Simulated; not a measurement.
Species: the nobelium ion No2+. Configuration: [Xe] 4f14 5d10 5f14 6s1.5 6p6 7p0.5 (fractional occupations, a model configuration). Method: Dirac Kohn-Sham, PBE, spin-unpolarised, spherical densities, point nucleus; open shells are shared between the two j in proportion to 2j + 1; computed with a radial shooting solver on a logarithmic mesh with Libxc functionals.

Radial electron density D(r) = 4 pi r^2 rho(r):

| r (bohr) | D(r) (e/bohr) |
|---|---|
| 0.001804 | 78.86 |
| 0.002504 | 105.7 |
| 0.003449 | 133.4 |
| 0.004787 | 157.6 |
| 0.006593 | 169.3 |
| 0.009152 | 164.5 |
| 0.0126 | 150.2 |
| 0.0175 | 147.6 |
| 0.02409 | 172.6 |
| 0.03345 | 201.2 |
| 0.04643 | 187.6 |
| 0.06394 | 165.3 |
| 0.08876 | 193.5 |
| 0.1222 | 185.9 |
| 0.1697 | 133.7 |
| 0.2337 | 150.9 |
| 0.3244 | 113.1 |
| 0.4467 | 58.24 |
| 0.6202 | 54.22 |
| 0.854 | 36.35 |
| 1.186 | 19.25 |
| 1.633 | 8.615 |
| 2.266 | 2.231 |
| 3.146 | 0.4067 |
| 4.333 | 0.1547 |
| 6.015 | 0.04509 |
| 8.283 | 0.003976 |

D(r) has 5 maxima, at r = 0.00708, 0.0359, 0.103, 0.247, 0.559 bohr, and minima at 0.0155, 0.0634, 0.178, 0.512 bohr, inside which lie 2.14, 10.77, 30.31, 64.09 electrons.

Run time: the calculation behind this took 0.31 s of wall time on one thread (processor not recorded).
